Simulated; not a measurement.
Born–Oppenheimer molecular dynamics of C3H5BSi (10 atoms, charge 0, multiplicity 1). It starts at the highest image of a converged band. Of that band: Neighbouring images differ by up to 1.5 eV, so the band resolves the path poorly. A vibrational analysis at the climbing image gives one clearly imaginary mode, 1052i cm⁻¹: a first-order saddle point.

The calculation used UKS PBE-D4/def2-SVP.

| Property | Result |
| --- | --- |
| ensemble | NVE (velocity Verlet) |
| time step | 0.5 fs |
| steps asked | 200 |
| starting velocities drawn for | 300 K |
| seed | 4331 |

First frame:

```xyz
10
Properties=species:S:1:pos:R:3
B -0.779 0.568 -0.931
C -0.413 -0.896 -1.060
C 0.650 -1.088 -0.160
C 1.572 -0.438 0.528
Si 0.268 1.092 0.765
H -1.667 1.147 -1.525
H -0.950 -1.702 -1.580
H 0.808 -1.762 0.846
H -0.473 0.697 2.016
H 1.067 2.329 1.102
```

(1) What does the run give?

(2) What happens to the structure?

(3) How do temperature and energy run in time?

## Answers

(1) All steps were run.

```json
{
 "steps done": "200",
 "time covered": "100 fs",
 "mean temperature over the second half": "819 K",
 "spread of the potential energy over the second half": "18.7 meV per atom",
 "mean potential energy of the second half above the start": "-53.7 meV per atom"
}
```

The conserved energy stayed within 0.14 meV per atom of its start (net change -0.13 meV per atom), so the integration is sound. The kinetic energy rose, since the run started high on the potential surface and went downhill. A run of 0.1 ps of so small a system gives no equilibrium averages. The orbitals were unrestricted but ended closed-shell.

(2) Between its relaxed ends the band would form C3–H8 and break B1–C3, C3–Si5, C4–H8. These pairs go: C3–H8 1.22 → 1.09 Å, B1–C3 2.32 → 2.53 Å, C3–Si5 2.40 → 2.95 Å, C4–H8 1.56 → 2.27 Å. In the last frame they stand as after the step (other bonds may differ from the relaxed reactants and products). Also joined: C2–C4 2.58 → 1.68 Å. It ends as one piece, C3H5BSi. Pairs count as bonded within 1.25 times the sum of covalent radii (0.12 Å more for H–H). Another seed would give other details.

(3) 
| time (fs) | T (K) | potential energy less start (eV) | conserved less start (meV/atom) |
| --- | --- | --- | --- |
| 0 | 300 | 0.000 | 0.00 |
| 5 | 198 | 0.106 | 0.05 |
| 10 | 199 | 0.105 | 0.08 |
| 15 | 700 | -0.414 | 0.00 |
| 20 | 981 | -0.704 | -0.04 |
| 25 | 828 | -0.546 | 0.01 |
| 30 | 1026 | -0.751 | -0.04 |
| 35 | 1233 | -0.966 | -0.03 |
| 40 | 1154 | -0.882 | 0.06 |
| 45 | 1306 | -1.041 | -0.05 |
| 50 | 937 | -0.658 | 0.08 |
| 55 | 947 | -0.670 | 0.00 |
| 60 | 938 | -0.659 | 0.07 |
| 65 | 1070 | -0.797 | -0.04 |
| 70 | 623 | -0.333 | 0.06 |
| 75 | 553 | -0.261 | 0.03 |
| 80 | 649 | -0.362 | -0.06 |
| 85 | 678 | -0.391 | 0.00 |
| 90 | 927 | -0.649 | -0.07 |
| 95 | 773 | -0.489 | 0.03 |
| 100 | 1088 | -0.816 | -0.13 |

The run took 13 min on 2 threads of AMD EPYC 7R43 64-Core Processor (Zen 3) (shared host), peak memory 0.26 GiB.
